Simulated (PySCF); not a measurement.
AsF3, SMILES [As](F)(F)F. Atoms are numbered in the order given.

```xyz
4

F      1.2916    -0.7457    -0.4882
As     0.0000     0.0000     0.3994
F      0.0000     1.4914    -0.4882
F     -1.2916    -0.7457    -0.4882
```

Geometry optimised at B3LYP-D3(BJ)/def2-SVP.

All values below come from PySCF with PBE/def2-TZVPD.

Mulliken values depend strongly on the basis, most of all with diffuse functions as here. Atomic charges (e):

| atom | IAO | Mulliken | meta-Löwdin |
|---|---|---|---|
| F1 | -0.47 | -0.33 | -0.45 |
| As2 | 1.40 | 0.98 | 1.35 |
| F3 | -0.47 | -0.33 | -0.45 |
| F4 | -0.47 | -0.33 | -0.45 |
